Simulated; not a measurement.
Reaction (ligand exchange at the Si–C bond): `C=C[SiH](O)O` + `N[SiH2]F` → `O[SiH](O)N[SiH2]F` + `C=C`

Isolated molecules relaxed with PBE0-D4/def2-TZVP; ΔE leaves out vibrations. CCSD(T)/CBS adds triple-zeta CCSD(T) − MP2 to the extrapolated MP2 energy (def2 sets, frozen cores). This one scheme is used for every species. Functionals use def2-TZVPP. Each species was taken in one conformer, which may not be the lowest.

| level | ΔE (kJ/mol) |
| --- | --- |
| B2PLYP | -68.5 |
| PBE0 | -63.3 |
| CCSD/def2-TZVPP | -71.7 |
| HF/CBS(def2) | -75.2 |

What does CCSD(T)/CBS give? (An estimate is asked.)

Computed: -70.9 kJ/mol. The listed levels differ from it by 2.4, 7.6, -0.8, -4.3 kJ/mol.

Largest T1 diagnostic among the species: 0.012.

The D4 term adds −4.4 kJ/mol with B3LYP and −2.5 kJ/mol with PBE0; it sums over pairs of atoms, weighted by their polarisabilities, and B3LYP, whose exchange is more repulsive, gets the larger term. In def2-TZVPP, CCSD(T) changes the Hartree–Fock value by +3.3 kJ/mol (the triples alone add +0.6 kJ/mol) and MP2 changes it by +3.8 kJ/mol.

B3LYP here is the variant with VWN-RPA as its local correlation; programs differ in this.

CCSD(T)/CBS has its own doubt, a few kJ/mol and more with outer-core shells, so smaller differences from it don't rank the levels.

Wall times of runs on species here (6 to 12 atoms): PBE0-D4/def2-TZVPP single point (4 runs), 0.5 to 14 s each on 2 to 4 threads, plus one NVIDIA H100 GPU for one of the runs; PBE0-D4/def2-TZVP vibrational analysis (3 runs), 12 s to 2.1 min each on 2 to 4 threads. They ran on AMD EPYC 7R13 or Arm Neoverse V2 (where recorded). Some hosts and some GPUs were shared, and the program was a development build.
